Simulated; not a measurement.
Results of a calculation; reference values are marked as such.
Dispersion coefficients C6 (hartree bohr^6) between ground-configuration atoms and ions, from the Casimir-Polder integral (3/pi) of alpha_A(iw) alpha_B(iw). Level of theory: scalar-relativistic Kohn-Sham, LB94 model potential, spin-polarised, spherical densities, finite nucleus; open shells are filled with parallel spins first (spin-orbit coupling, left out, can overturn this in heavy ions); Fermi nuclear charge, rms radius of each element as measured or else 0.836 A^(1/3) + 0.57 fm (a radial shooting solver on a logarithmic mesh with Libxc functionals). Response by self-consistent Sternheimer equations with the Hartree and adiabatic LDA kernel, the relativistic mass of each level held fixed and spin-orbit coupling left out. For heavy and open-shell atoms this level of theory can miss by tens of per cent.

C6       Lu     Ru     Eu   Mn2+    Pb+    N3+    Nd    Pm
Lu     1050
Ru    624.3  383.1
Eu     1383  806.0   1849
Mn2+  82.10  55.64  100.1  10.98
Pb+   403.7  259.0  506.3  42.94  186.0
N3+   41.45  26.87  51.57  4.519  19.51  2.057
Nd     1522  883.6   2042  108.4  551.6  56.11  2257
Pm     1472  856.0   1973  105.5  535.5  54.50  2180  2106

Static polarisabilities (bohr^3): Lu ([Xe] 4f14 5d1 6s2) 87.91, Ru ([Kr] 4d7 5s1) 44.43, Eu ([Xe] 4f7 6s2) 131.7, Mn2+ ([Ar] 3d5) 3.696, Pb+ ([Hg] 6p1) 22.56, N3+ ([He] 2s2) 2.160, Nd ([Xe] 4f4 6s2) 149.9, Pm ([Xe] 4f5 6s2) 143.3. The combination rule 2 Ca Cb / ((alpha_b/alpha_a) Ca + (alpha_a/alpha_b) Cb) gives 4.546 for Mn2+-N3+, against 4.519 from the integral.

Timing: 8 timed runs behind this took 0.18 to 2.2 s of wall time each (median 1.8 s), on one thread (processor not recorded).
